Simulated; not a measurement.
Calculated with an electronic-structure code (gas phase, PBE0-D4/def2-TZVP geometries, no zero-point term in ΔE). CCSD(T)/CBS is the MP2 limit (def2-TZVPP, def2-QZVPP) plus CCSD(T) − MP2 in def2-TZVPP, frozen cores. DFT in def2-TZVPP. Scalar relativity is left out up to krypton. One conformer a species, not always the lowest.

Reaction (redistribution): `[AlH2][SiH2][ZnH]` + `CB(C)O[SiH3]` → `C[B](C)[ZnH]` + `[AlH2][SiH2]O[SiH3]`

```csv
level,ΔE (kJ/mol)
r2SCAN-D4,131.0
PBE0-D4,132.8
B2PLYP,120.6
HF/def2-TZVPP,116.0
```

Question: What does CCSD(T)/CBS give? (Best estimate.)

Answer: Computed: +121.8 kJ/mol. The listed levels differ from it by 9.2, 11.0, -1.2, -5.8 kJ/mol.

Largest T1 diagnostic among the species: 0.015.

In def2-TZVPP, CCSD(T) changes the Hartree–Fock value by +8.1 kJ/mol (the triples alone add +2.4 kJ/mol) and MP2 changes it by +4.9 kJ/mol.

CCSD(T)/CBS has its own doubt, a few kJ/mol, so smaller differences from it don't rank the levels.

Wall times of runs on species here: CCSD(T)/def2-TZVPP single point (2 runs), 80 s to 7.3 min each. They ran on 4 threads of Arm Neoverse V1 (where recorded). Some shared hosts; development build.
